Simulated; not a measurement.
Reactions of CH5FSn, SMILES `F[CH2][SnH3]`.

Calculated with an electronic-structure code (gas phase, PBE0-D4/def2-TZVP geometries, no zero-point term in ΔE). CBS: MP2 limit from def2 TZ/QZ plus the TZ coupled-cluster correction, frozen cores. This one scheme is used for every species. def2 core potentials past Kr. For I, Sn outer-core shells are correlated without core-valence functions, which leaves a few kJ/mol of doubt a bond. Each species was taken in one conformer, which may not be the lowest. Close contacts that the SMILES don't draw, and that count in the energies: Sn···O 2.65 Å in `CC(=O)[O][SnH3]`.

Question: Order these by ΔE at CCSD(T)/CBS, lowest first. (An estimate is asked.)
A. `F[CH2][SnH3]` + HI → `[SnH3][I]` + `CF`
B. `F[CH2][SnH3]` + `CC(=O)O` → `CC(=O)[O][SnH3]` + `CF`
C. `F[CH2][SnH3]` + `CBC` → `C[B](C)[SnH3]` + `CF`
D. `F[CH2][SnH3]` + `N=CS` → `N=C[S][SnH3]` + `CF`
E. `F[CH2][SnH3]` + `NC[SiH3]` → `FCNC[SiH3]` + `[SnH4]`
F. `F[CH2][SnH3]` + `OBF` → `FBOCF` + `[SnH4]`
G. `F[CH2][SnH3]` + HCl → `Cl[CH2][SnH3]` + H–F
H. `F[CH2][SnH3]` + H₂ → `[SnH4]` + `CF`

Answer: A (-1.60 eV), D (-1.00 eV), B (-0.90 eV), H (-0.56 eV), G (-0.46 eV), C (-0.37 eV), E (-0.18 eV), F (+0.25 eV).

Largest T1 diagnostic: 0.016, for `CC(=O)[O][SnH3]`.

Wall-clock times of runs on species here (2 to 13 atoms): PBE0-D4/def2-TZVP relaxation (19 runs), 0.15 to 70 s each; PBE0-D4/def2-TZVP vibrational analysis (16 runs), 0.15 s to 6.8 min each. They ran on 2 to 4 threads of various AMD EPYC, Arm Neoverse and Intel Xeon processors (where recorded). Some hosts were shared, and the program was a development build.
